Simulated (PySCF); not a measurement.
# Static response to an electric field

C5H9BO2.
Structure used (PBE0-D3(BJ)/def2-SVP), in Å, numbered top down from 1:
```xyz
17
C5H9BO2 angstrom
C      3.3540   -0.5937    0.2807
C      2.0719   -0.8383    0.2418
C      0.7776   -1.0616    0.2062
B     -0.2699    0.1011    0.2629
O     -1.6174   -0.1137    0.2522
C     -2.1977   -1.3849    0.1821
O      0.1784    1.3784    0.3239
C     -0.6957    2.4722    0.4034
H      3.9261   -0.4252   -0.6372
H      3.8899   -0.5416    1.2338
H      0.4554   -2.1091    0.1379
H     -3.2903   -1.2707    0.2321
H     -1.9502   -1.8992   -0.7622
H     -1.8832   -2.0298    1.0204
H     -0.1846    3.3559   -0.0059
H     -0.9634    2.6840    1.4525
H     -1.6271    2.2994   -0.1581
```

Level: B3LYP/def2-SVPD (PySCF), static field, nuclei fixed, core orbitals frozen in the response. The polarisability tensor in these axes (au):

```
x   121.21   2.21   0.73
y     2.21  82.52   1.47
z     0.73   1.47  61.60
```

**Question.** Give the principal values, the mean and the anisotropy Δα = √{½[(α1 − α2)² + (α2 − α3)² + (α1 − α3)²]}.

**Answer.** Principal values 61.50, 82.49 and 121.35 au; mean 88.44 au = 13.11 Å³ = 14.58 × 10⁻⁴⁰ C²·m²/J; Δα = 52.60 au (59 % of the mean).

**Question.** What is the dipole moment, and where does it point?

**Answer.** (-0.93, -0.71, -0.01) D, 1.17 D in size, pointing from the negative to the positive side. Measured along this direction, the outermost atoms are H9 and H10 at the negative end and H12 at the positive end.

**Question.** Refractivity n − 1 of an ideal gas of it at 350 K and 1 atm, from the electronic α?

**Answer.** N = p/kT = 2.0968 × 10¹⁹ cm⁻³, so n − 1 = 2π × N × 13.11 × 10⁻²⁴ cm³ = 1727 × 10⁻⁶ at long wavelengths.

**Question.** Estimate the molar refractivity from the static electronic polarisability.

**Answer.** Lorentz–Lorenz: R = (4π/3)N_A α = 2.5225 cm³/(mol·Å³) × 13.11 Å³ = 33.1 cm³/mol, in the limit of long wavelengths.

**Question.** Form Σ f/ω² (atomic units) for the 10 lowest TDDFT singlets, given as eV and f, and set it beside the mean polarisability, which is this sum over all singlets: 4.99, 0.0001; 6.17, 0.0131; 6.20, 0.2009; 6.50, 0.1236; 6.63, 0.0150; 6.74, 0.0167; 6.82, 0.0024; 7.14, 0.4332; 7.27, 0.0009; 7.27, 0.0234.

**Answer.** They add up to 13.50 au, 15.3 % of the 88.44 au; the largest single term is 6.29 au, from the state at 7.14 eV. Terms in order: 0.00, 0.26, 3.88, 2.17, 0.25, 0.27, 0.04, 6.29, 0.01, 0.33 au. Higher excitations give the rest. The strengths listed sum to 0.829.

One conformer (not necessarily the lowest) at the PBE0-D3(BJ)/def2-SVP geometry, without solvent, vibrations or thermal averaging.

Time and hardware: the TDDFT B3LYP/def2-SVPD run behind this (17 atoms in its input) took 8.1 min of wall time on one thread of Arm Neoverse N1, with a peak memory of 1.1 GiB. The host was shared with other jobs, which can slow a run.
